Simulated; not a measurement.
Species: the thorium ion Th21+. Configuration: [Xe] 4f14 5d1 (the NIST ground configuration).

All-electron calculation, non-relativistic Kohn-Sham, TPSS, spin-polarised, spherical densities, point nucleus; open shells are filled with parallel spins first (spin-orbit coupling, left out, can overturn this in heavy ions); meta-GGA in the generalised Kohn-Sham scheme; relativity is left out, which matters for an element this heavy. Program: a radial shooting solver on a logarithmic mesh with Libxc functionals.

Energy parts (hartree):
| part | energy |
|---|---|
| total | -24206.2576 |
| kinetic | 24202.0689 |
| electron-nucleus | -56240.0740 |
| Hartree | 8233.1943 |
| exchange-correlation | -401.4469 |

Orbitals (lengths in bohr, moments of r in powers of bohr; r(max) is where P^2 peaks):
| orbital | occ. | eigenvalue (hartree) | <r> | r(max) |
|---|---|---|---|---|
| 1s down | 1 | -3545.670 | 0.01680 | 0.01116 |
| 1s up | 1 | -3545.670 | 0.01680 | 0.01116 |
| 2s up | 1 | -625.9752 | 0.07037 | 0.06038 |
| 2s down | 1 | -625.9646 | 0.07037 | 0.06038 |
| 2p up | 3 | -605.5514 | 0.05937 | 0.04676 |
| 2p down | 3 | -605.5435 | 0.05937 | 0.04676 |
| 3s up | 1 | -168.9753 | 0.1754 | 0.1634 |
| 3s down | 1 | -168.9718 | 0.1754 | 0.1634 |
| 3p up | 3 | -159.0738 | 0.1665 | 0.1532 |
| 3p down | 3 | -159.0700 | 0.1665 | 0.1532 |
| 3d up | 5 | -140.6733 | 0.1444 | 0.1196 |
| 3d down | 5 | -140.6659 | 0.1444 | 0.1196 |
| 4s up | 1 | -54.26359 | 0.3745 | 0.3567 |
| 4s down | 1 | -54.25836 | 0.3745 | 0.3568 |
| 4p up | 3 | -49.71986 | 0.3742 | 0.3536 |
| 4p down | 3 | -49.71326 | 0.3742 | 0.3537 |
| 4d up | 5 | -41.29493 | 0.3708 | 0.3414 |
| 4d down | 5 | -41.28519 | 0.3708 | 0.3414 |
| 4f up | 7 | -29.69314 | 0.3577 | 0.2909 |
| 4f down | 7 | -29.68144 | 0.3576 | 0.2909 |
| 5s up | 1 | -23.28714 | 0.7380 | 0.7196 |
| 5s down | 1 | -23.22160 | 0.7376 | 0.7190 |
| 5p up | 3 | -21.42979 | 0.7591 | 0.7372 |
| 5p down | 3 | -21.36347 | 0.7589 | 0.7367 |
| 5d up | 1 | -18.11205 | 0.8057 | 0.7752 |
| 5d down | 0 | -18.04636 | 0.8059 | 0.7752 |

The highest occupied level is 5d up at -492.85 eV. Virial ratio -V/T = 2.00017. Summed over all electrons, <r^2> = 11.26 bohr^2, which gives a Langevin (diamagnetic) susceptibility term of -8.92 x 10^-6 cm^3/mol. For comparison, the ionisation energy in NIST's Atomic Spectra Database is 508 eV (theoretical). In exact Kohn-Sham theory the highest level is minus the ionisation energy, but local and semilocal functionals leave it too shallow, through self-interaction and a potential that decays too fast; potentials with the right tail come closer. The density falls to 0.001 e/bohr^3 at r = 1.74 bohr. The electron density at the nucleus is 5.259e+05 e/bohr^3.

Time and hardware: the run behind this needed 0.23 s of wall time on one thread (processor not recorded).
